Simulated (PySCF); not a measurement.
# First hyperpolarisability: `C#CC#C[SiH3]`, C₄H₄Si

Cartesian coordinates in Å; atom numbers follow the order of the lines, from 1:
```xyz
9

C     3.2626    0.9028   -0.5118
C     2.1188    0.5644   -0.3368
C     0.8282    0.1806   -0.1378
C    -0.3239   -0.1608    0.0379
Si   -2.0482   -0.6774    0.3085
H     4.2722    1.2023   -0.6666
H    -2.6381    0.1434    1.3938
H    -2.8179   -0.4805   -0.9440
H    -2.0734   -2.1097    0.6925
```

Computed, not measured: PySCF 2.14.0, quadratic response CAM-B3LYP/aug-cc-pVTZ first hyperpolarisability, Taylor convention, gas phase. Geometry: PBE0-D3(BJ)/def2-TZVP.

(1) What is the first hyperpolarisability, and how does it disperse?

(2) Which lowest excitations, dipole and polarisabilities go with it?

Results:

(1) In au, Taylor convention; the vector part is βᵢ = ⅓ Σⱼ (βᵢⱼⱼ + βⱼᵢⱼ + βⱼⱼᵢ); β∥ is 3/5 of the vector part along the dipole, the dipole points from − to +:
```tsv
process	λ (nm)	β vector norm	β∥	β HRS	depolarisation ratio
static β(0;0,0)	∞	11.8	-7.0	6.7	2.62
second harmonic β(−2ω;ω,ω)	1907	16.0	-9.6	7.9	3.20
Pockels β(−ω;ω,0)	1907	13.1	-7.9	–	–
second harmonic β(−2ω;ω,ω)	1064	27.3	-16.4	11.6	4.47
Pockels β(−ω;ω,0)	1064	16.3	-9.8	–	–
```

(2) S1 4.48 eV (f = 0.000); S2 4.67 eV (f = 0.000); S3 4.67 eV (f = 0.000); dipole 0.38 D; isotropic α 81.9 au static, 82.3 au at 1907 nm, 83.2 au at 1064 nm, 83.5 au at 953.5 nm, 87.3 au at 532 nm.

Run time: the PySCF run behind this (9 atoms in its input) took 51 s on one thread of Intel Xeon Platinum 8488C, with a peak memory of 1.1 GiB. The host was shared, so the time is rough.
